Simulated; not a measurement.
Start from `N#C[O][InH][F]` and change one atom or group to get `COC#N`.

PBE0-D4/def2-TZVP geometries, multiplicity 1. Each molecule was computed in one conformer, which needn't be the lowest.

Elements past krypton have def2 core potentials.

```json
{"property": "LUMO energy (ωB97M-V/def2-TZVPP) / eV", "`N#C[O][InH][F]`": "-0.89"}
{"property": "HOMO–LUMO gap (PBE/def2-TZVPP) / eV", "`N#C[O][InH][F]`": "3.21"}
{"property": "size of the dipole moment (ωB97M-V/def2-TZVPP) / D", "`N#C[O][InH][F]`": "7.70"}
{"property": "LUMO energy (PBE/def2-TZVPP) / eV", "`N#C[O][InH][F]`": "-3.49"}
{"property": "size of the dipole moment (PBE/def2-TZVPP) / D", "`N#C[O][InH][F]`": "7.33"}
{"property": "HOMO energy (PBE/def2-TZVPP) / eV", "`N#C[O][InH][F]`": "-6.71"}
```

What does the change do to each property? (An estimate is asked.)

Computed: 
```
                                          property  `COC#N`  shift
             LUMO energy (ωB97M-V/def2-TZVPP) / eV     2.18   3.07
               HOMO–LUMO gap (PBE/def2-TZVPP) / eV     6.59   3.38
size of the dipole moment (ωB97M-V/def2-TZVPP) / D     4.59  -3.11
                 LUMO energy (PBE/def2-TZVPP) / eV    -0.53   2.96
    size of the dipole moment (PBE/def2-TZVPP) / D     4.51  -2.82
                 HOMO energy (PBE/def2-TZVPP) / eV    -7.11  -0.40
```

With PBE0 the HOMO falls by 0.52 eV and the LUMO rises by 3.09 eV, so the gap widens by about 3.61 eV. PBE moves the HOMO by -0.40 eV and ωB97M-V by -0.54 eV. The zero-point energy changes by 80.4 kJ/mol with +3 modes. Dipoles are sizes alone; their direction can turn.

Positive LUMOs are unbound, so they and the gaps depend on the basis.

Wall-clock times of runs on species here (6 to 7 atoms): PBE0-D4/def2-TZVPP single point (2 runs), 0.9 to 3.5 s each; B97M-V/def2-TZVPP single point (2 runs), 2.5 to 11 s each; wB97M-V/def2-TZVPP single point (2 runs), 2.8 to 15 s each; PBE0-D4/def2-TZVP relaxation (2 runs), 9 to 42 s each; PBE0-D4/def2-TZVP vibrational analysis (2 runs), 31 s to 2.2 min each. They ran on 2 threads of Arm Neoverse V1 or Intel Xeon Platinum 8581C. The hosts were shared, and the program was a development build.
